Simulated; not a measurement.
`C=CS[Si](Cl)(Cl)Cl` and `C=C[Si](Cl)(Cl)Cl` differ in one atom or group.

PBE0-D4/def2-TZVP geometries, multiplicity 1. Each molecule was computed in one conformer, which needn't be the lowest.

```tsv
property	`C=CS[Si](Cl)(Cl)Cl`
LUMO energy (ωB97M-V/def2-TZVPP) / eV	1.38
LUMO energy (PBE0/def2-TZVPP) / eV	-0.68
HOMO energy (ωB97M-V/def2-TZVPP) / eV	-9.29
LUMO energy (PBE/def2-TZVPP) / eV	-1.61
HOMO energy (PBE/def2-TZVPP) / eV	-6.08
HOMO energy (PBE0/def2-TZVPP) / eV	-7.18
```

(1) Give the same properties after the change, and the shifts. (Best estimate.)

## Answers

(1) The calculation gave: 
```tsv
property	`C=C[Si](Cl)(Cl)Cl`	shift
LUMO energy (ωB97M-V/def2-TZVPP) / eV	0.94	-0.44
LUMO energy (PBE0/def2-TZVPP) / eV	-1.20	-0.52
HOMO energy (ωB97M-V/def2-TZVPP) / eV	-10.86	-1.57
LUMO energy (PBE/def2-TZVPP) / eV	-2.17	-0.56
HOMO energy (PBE/def2-TZVPP) / eV	-7.44	-1.36
HOMO energy (PBE0/def2-TZVPP) / eV	-8.62	-1.44
```

With PBE0 the HOMO falls by 1.44 eV and the LUMO falls by 0.52 eV, so the gap widens by about 0.92 eV. PBE moves the HOMO by -1.36 eV and ωB97M-V by -1.57 eV.

Positive LUMOs are unbound, so they and the gaps depend on the basis.

Wall-clock times of runs on species here (9 to 10 atoms): PBE0-D4/def2-TZVPP single point (2 runs), 3.9 to 6 s each on 2 to 4 threads, plus one NVIDIA H100 GPU for one of the runs; PBE0-D4/def2-TZVP vibrational analysis, 2.8 min on 4 threads. They ran on AMD EPYC 7R13 or Arm Neoverse V2. The hosts and some GPUs were shared, so the times are rough. The program was a development build.
